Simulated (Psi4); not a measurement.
C$_{2}$H$_{5}$In, singlet, at a GFN2-xTB geometry (such geometries of metal compounds can be far from the true shape) (core potentials on In).

Psi4 was given this input:
```
memory 2 GB

molecule {
0 1
In   -0.05801326    0.09361579    0.57313854
H    -1.56792011    0.94230300    0.74845302
H     0.81116468   -0.22418563    2.05743784
C     0.62648243   -0.49895705   -1.43587364
C    -0.13089522   -0.19477956   -2.47622098
H     1.56528100   -1.02939186   -1.57046111
H     0.13086998   -0.44858906   -3.49701294
H    -1.07026897    0.33510924   -2.34963749
}

set {
  basis def2-svpd
}

energy('scf')
print_variables()
```

Problem. What does this run give for the number of basis functions, dipole moment, total energy, nuclear repulsion energy?

Solution. 
```yaml
number_of_basis_functions: 112
dipole_moment: 0.78 D
total_energy: -267.731324 Ha
nuclear_repulsion_energy: 107.5328 Eh
```
